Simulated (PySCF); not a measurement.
A GIAO shielding run with PySCF 2.14.0 with density-fitted response routines (density fitting, non-relativistic, gas phase) on `CO[Si@H](N[SiH3])C1CCC1`, C5H15NOSi2:

```
$ OMP_NUM_THREADS=1 python probes_run.py task.json out

{"job": {"kind": "nmr", "xc": "PBE0", "basis": "pcSseg-1"}, "charge": 0, "multiplicity": 1}
C     -0.987998     2.945700     0.349824
O     -0.963319     2.037682    -0.711977
Si    -0.757922     0.423376    -0.659042
N     -2.046977    -0.323559     0.231936
Si    -2.191503    -1.933287     0.858422
C      0.855981    -0.130677     0.164283
C      1.365465    -1.506869    -0.303697
C      2.404069    -0.800680    -1.183267
C      2.121203     0.509796    -0.440389
H      0.002120     3.034390     0.803737
H     -1.699670     2.632550     1.116897
H     -1.289836     3.916706    -0.045541
H     -0.800943     0.189055    -2.099463
H     -2.926926     0.153594     0.112756
H     -2.247384    -2.928740    -0.219311
H     -3.439827    -1.935080     1.625170
H     -1.037167    -2.197620     1.715790
H      0.792772    -0.036968     1.251283
H      1.820361    -2.087785     0.497827
H      0.643820    -2.134846    -0.822694
H      2.101554    -0.756787    -2.227449
H      3.423922    -1.178611    -1.124586
H      1.966334     1.388258    -1.064479
H      2.880137     0.740168     0.307220
```

Hardware: 1 thread of an Arm Neoverse V1, shared host. The job also computes population analyses, field gradients, ring-centre shieldings.

**Question.** How large is the calculation?

**Answer.** 88 electrons, 242 basis functions and 1296 auxiliary functions.

**Question.** How long does it take, and how much memory does it need?

**Answer.** 67 s of wall time, with 14 SCF cycles and 4 response iterations; peak memory 1.1 GiB. Times on a shared host scatter by some tens of per cent.
